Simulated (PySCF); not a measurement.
**Steps of a relaxation of [Pr(OCH3)2]+**

[Pr(OCH3)2]+ (singlet in the valence; each metal's 4f electrons, 2 of them, lie in its core potential, out of spins and levels). PySCF 2.14.0, RKS PBE0, Pr lcecp-1-SVP with ECP48, O def2-SVP, C def2-SVP, H def2-SVP; non-relativistic Hamiltonian with scalar-relativistic core potentials where named; density fitting; no spin-orbit coupling. Origin of the start: template. Columns: position (Å) and force (eV/Å). Energies are counted from the last step; some of the 14 steps are shown. Forces carry noise of the integration grid, about 0.01 to 0.03 eV/Å.

Run from Python with OMP_NUM_THREADS=2. Where DIIS fails, smearing, a level shift and second-order steps follow.
It took 91 s on 2 threads of Arm Neoverse V1, on a shared host, from the converged density of the start.

```xyz
11
step 0  E = 0.338 eV
Pr    0.0000    0.0000   -0.3556     0.00    0.00    1.10
O     1.9436    0.0000    0.5142    -1.36    0.00   -0.64
C     3.2306    0.0000    1.0902    -0.84    0.00   -0.22
H     3.9820    0.0000    0.3006     0.35    0.00   -0.22
H     3.3523    0.8900    1.7076     0.17    0.27    0.27
H     3.3523   -0.8900    1.7076     0.17   -0.27    0.27
O    -1.9436    0.0000    0.5142     1.36    0.00   -0.64
C    -3.2306    0.0000    1.0902     0.84    0.00   -0.22
H    -3.9820    0.0000    0.3006    -0.35    0.00   -0.22
H    -3.3523   -0.8900    1.7076    -0.17   -0.27    0.27
H    -3.3523    0.8900    1.7076    -0.17    0.27    0.27
```

```xyz
11
step 4  E = 0.095 eV
Pr    0.0000    0.0000   -0.5845     0.00    0.00   -0.46
O     1.7817    0.0000    0.4092     0.08    0.00    0.12
C     2.9939    0.0000    1.1138     0.13    0.00    0.02
H     3.8403    0.0000    0.4037    -0.05    0.00    0.09
H     3.0754    0.8932    1.7540    -0.02   -0.01    0.00
H     3.0754   -0.8932    1.7540    -0.02    0.01    0.00
O    -1.7817    0.0000    0.4092    -0.08    0.00    0.12
C    -2.9939    0.0000    1.1138    -0.13    0.00    0.02
H    -3.8403    0.0000    0.4037     0.05    0.00    0.09
H    -3.0754   -0.8932    1.7540     0.02    0.01    0.00
H    -3.0754    0.8932    1.7540     0.02   -0.01    0.00
```

```xyz
11
step 9  E = 0.007 eV
Pr    0.0000    0.0000   -0.9853     0.00    0.00   -0.11
O     1.6432    0.0000    0.2084     0.17    0.00    0.04
C     2.6744    0.0000    1.1624     0.02    0.00   -0.01
H     3.6545    0.0000    0.6571    -0.02    0.00    0.04
H     2.6092    0.8937    1.8036    -0.01   -0.01   -0.01
H     2.6092   -0.8937    1.8036    -0.01    0.01   -0.01
O    -1.6432    0.0000    0.2084    -0.17    0.00    0.04
C    -2.6744    0.0000    1.1624    -0.02    0.00   -0.01
H    -3.6545    0.0000    0.6571     0.02    0.00    0.04
H    -2.6092   -0.8937    1.8036     0.01    0.01   -0.01
H    -2.6092    0.8937    1.8036     0.01   -0.01   -0.01
```

Task: Where does the relaxation end?

Result: It converges at step 13 in C2v:
```xyz
11
step 13  E = 0
Pr    0.0000    0.0000   -1.0541
O     1.6479    0.0000    0.1441
C     2.6063    0.0000    1.1713
H     3.6215    0.0000    0.7437
H     2.4920    0.8937    1.8052
H     2.4920   -0.8937    1.8052
O    -1.6479    0.0000    0.1441
C    -2.6063    0.0000    1.1713
H    -3.6215    0.0000    0.7437
H    -2.4920   -0.8937    1.8052
H    -2.4920    0.8937    1.8052
```

Task: How did the contacts change?

Result: 
```csv
contact,start (Å),end (Å)
Pr1–O2 (OCH3),2.129,2.037
Pr1–O7 (OCH3),2.129,2.037
```


A frequency check found unstable modes (2, the lowest at -32 cm⁻¹), so the relaxed geometry is a saddle point, or these are noise. An lcecp potential fixes the number of 4f electrons, so in runs with it no electron can move into or out of that shell.
